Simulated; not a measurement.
Reaction (substitution at a C–Si bond): `C[Si](C)(N)S` + `[CH3][SnH]([NH2])[OH]` → `C[O][SnH]([CH3])[NH2]` + `C[SiH](N)S`

Isolated molecules relaxed with PBE0-D4/def2-TZVP; ΔE leaves out vibrations. CBS: MP2 limit from def2 TZ/QZ plus the TZ coupled-cluster correction, frozen cores. DFT in def2-TZVPP. B3LYP here is the variant with VWN-RPA as its local correlation; programs differ in this. Elements past krypton have def2 core potentials. For Sn outer-core shells are correlated without core-valence functions, which leaves a few kJ/mol of doubt a bond. Each species was taken in one conformer, which may not be the lowest.

Problem. Is it downhill or uphill in electronic energy at CCSD(T)/CBS, and by how much? (An estimate is asked.)

Solution. The program gave: Uphill: ΔE = +26.3 kcal/mol.

Problem. What do these levels give: PBE-D4, r2SCAN-D4, PBE0-D4, ωB97M-V, B2PLYP, r2SCAN, B3LYP, MP2/def2-TZVPP, HF/def2-QZVPP, MP2/def2-QZVPP, MP2/CBS(def2), CCSD/CBS(def2)? (Estimate.)

Solution. Computed: PBE-D4 25.6, r2SCAN-D4 26.3, PBE0-D4 26.0, ωB97M-V 26.3, B2PLYP 25.0, r2SCAN 26.2, B3LYP 23.8, MP2/def2-TZVPP 27.4, HF/def2-QZVPP 22.2, MP2/def2-QZVPP 27.7, MP2/CBS(def2) 28.1, CCSD/CBS(def2) 26.0 kcal/mol.

Largest T1 diagnostic among the species: 0.012.

In def2-TZVPP, CCSD(T) changes the Hartree–Fock value by +3.3 kcal/mol (the triples alone add +0.3 kcal/mol) and MP2 changes it by +5.1 kcal/mol. The D4 term adds +1.0 kcal/mol with B3LYP and +0.5 kcal/mol with PBE0; it sums over pairs of atoms, weighted by their polarisabilities, and B3LYP, whose exchange is more repulsive, gets the larger term.

Wall times of runs on species here (11 to 14 atoms): PBE-D4/def2-TZVPP single point (4 runs), 1.9 to 3.6 s each on 2 to 4 threads, plus one NVIDIA H100 GPU for one of the runs; CCSD(T)/def2-TZVPP single point (4 runs), 5.5 s to 15 min each on 2 to 4 threads, plus one NVIDIA H100 GPU for one of the runs. They ran on various AMD EPYC and Arm Neoverse processors. The hosts and some GPUs were shared, so the times are rough. The program was a development build.
